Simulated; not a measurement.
CH9NOSi2 can be A, `C[SiH](N)O[SiH3]`, or B, `CN([SiH3])[SiH2]O`.

Isolated molecules relaxed with PBE0-D4/def2-TZVP; ΔE leaves out vibrations. CBS: MP2 limit from def2 TZ/QZ plus the TZ coupled-cluster correction, frozen cores. Functionals use def2-TZVPP. B3LYP here is the variant with VWN-RPA as its local correlation; programs differ in this. One conformer a species, not always the lowest.

**Question.** Which is lower in electronic energy at CCSD(T)/CBS, and by how much? (An estimate is asked.)

**Answer.** The calculation gave: A, by 143.7 kJ/mol.

**Question.** Give E(B) − E(A) in kJ/mol with B3LYP, B3LYP-D4, ωB97M-V, B2PLYP, HF/def2-TZVPP, MP2/def2-TZVPP, r2SCAN-D4. (Best estimate.)

**Answer.** Computed: B3LYP 146.3, B3LYP-D4 142.8, ωB97M-V 144.5, B2PLYP 145.5, HF/def2-TZVPP 154.9, MP2/def2-TZVPP 142.6, r2SCAN-D4 148.1. None reverses the order clearly.

Largest T1 diagnostic: 0.011.

The D4 term adds −3.5 kJ/mol with B3LYP and −1.7 kJ/mol with PBE0; it sums over pairs of atoms, weighted by their polarisabilities, and B3LYP, whose exchange is more repulsive, gets the larger term. From PBE to PBE0 (25 % exact exchange), in def2-TZVPP and without D4, E(B) − E(A) moves by +4.9 kJ/mol.

Wall times of runs on species here (14 atoms): PBE0-D4/def2-TZVPP single point (2 runs), 1.9 to 10 s each; PBE0-D4/def2-TZVP relaxation (2 runs), 1.7 to 1.9 min each. They ran on one NVIDIA H100 GPU, with 2 threads of AMD EPYC 7R13. The hosts and some GPUs were shared, and the program was a development build.
